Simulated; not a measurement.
Results at the PBE0-D4/def2-TZVP geometry: HOMO energy (B3LYP/def2-TZVPP) -7.13 eV; HOMO–LUMO gap (PBE/def2-TZVPP) 4.69 eV; HOMO energy (ωB97M-V/def2-TZVPP) -9.44 eV.

(1) Which molecule gave them?
A. `[CH3][AlH][CH]=O`
B. `OBO[SiH2][SiH3]`
C. `N=[C](N)[InH2]`
D. `C#C[CH](Cl)[SnH3]`

Answers

(1) D. The others give `[CH3][AlH][CH]=O`: -6.22, 1.78, -8.68; `N=[C](N)[InH2]`: -6.34, 2.53, -8.74; `OBO[SiH2][SiH3]`: -7.97, 5.79, -10.23.

B3LYP here is the variant with VWN-RPA as its local correlation; programs differ in this.

Wall times of runs on species here: PBE0-D4/def2-TZVP vibrational analysis (3 runs), 2.2 to 3 min each. They ran on 2 to 4 threads of Arm Neoverse V1 or Intel Xeon Platinum 8559C. Shared hosts; development build.
